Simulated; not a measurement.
Worked example: C3H7Br + C2H2FI → C3H7I + C2H2BrF

Gas-phase species: C3H7Br (2-bromopropane) `CC(C)Br`, singlet; C2H2FI `C=C(F)I`, singlet; C3H7I (2-iodopropane) `CC(C)I`, singlet; C2H2BrF `C=C(F)Br`, singlet. The partners trade Br for I; both sit on C, so the bond types are kept.

Shapes, held fixed at every level: PBE0-D4/def2-TZVP. Programs: an electronic-structure code. Electronic energies: no zero-point or thermal term.

At CCSD(T)/def2-TZVPP; 1 Eh = 2625.50 kJ/mol:

```
species   energy (Eh)
 C3H7Br  -2691.029986
 C2H2FI   -474.112677
  C3H7I   -415.460775
C2H2BrF  -2749.682253
```

Question: Work out ΔE of the reaction at this level.

Answer: 
1. Products less reactants: (-415.460775) + (-2749.682253) − [(-2691.029986) + (-474.112677)] = -0.000365 Eh = -1.0 kJ/mol.

Other levels give -3.5 (CCSD(T)/def2-SVP) to +0.5 kJ/mol (wB97X-V/def2-TZVPP). No measured value is set beside it here. For atoms past krypton def2 sets carry core potentials with scalar relativity. Relativity is left out for Br. Outer-core shells of Br, I are correlated, in sets that cover them unevenly. The levels disagree on the sign, so it isn't settled. That is about zero within the method's error.

Run times: 35 timed runs behind this (inputs of 6 to 11 atoms) took 1 s to 3.1 min of wall time each (median 6 s), on 2 to 4 threads of Arm Neoverse V1 or Arm Neoverse V2 (where recorded), plus one NVIDIA H100 GPU for one of the runs. Some hosts and some GPUs were shared, so the times are rough. The program was a development build.
